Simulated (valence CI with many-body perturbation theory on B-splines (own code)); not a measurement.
Questions on No XXXII

Computed by valence CI with perturbative core correlation (CI+MBPT): three valence electrons over a frozen Dirac-Fock core [Xe] 4f14, radial functions for each j: 9 s, 9 p, 10 d, 8 f, 5 g, 3 h, 1 i, with the one-electron correlation potential Σ1, the two-electron term Σ2, the three-electron term Σ3, Breit, model QED; selected CI, second order for the rest (own B-spline code, finite nucleus).

No measured spectrum was set against this ion. As an estimate, large intervals hold to a few tenths of a per cent, small ones and those within an open d or f shell to about a per cent. Only levels of the ground parity were solved; by the run's estimate the other parity begins above the list, which can be wrong where configurations are misplaced.

Levels are named by their leading jj configuration (3d3/2^4 stands for four electrons in 3d with j = 3/2), which in mixed levels can hold well under half, so a name can repeat and another be missing.

Rates and lifetimes use the calculated energies. Strong lines usually hold to 10 to 20 %, long lifetimes can be off by a factor of two.

**Question.** What is the ground level?

**Answer.** (5d3/2^3) J=3/2, composition 43 % 5d3 4F + 40 % 5d3 2D + 12 % 5d3 2P, g = 0.736.

**Question.** How well does LS coupling describe the low levels?

**Answer.** Among the lowest 19 levels the leading LS term, summed over configurations, holds 57 % on average. For single configurations the figures are 57 % in LS and 99 % in jj coupling. Terms mix most in the J = 3/2 level at 21.209 eV, where the leading one holds 38 %.

**Question.** What is the ionisation energy?

**Answer.** 971.61 eV; NIST lists 969 ± 4 eV (theoretical).

Run time: the run behind this took 76 s (wall time) on one thread of Intel Xeon Platinum 8488C (Sapphire Rapids). The host was shared with other jobs, which can slow a run.
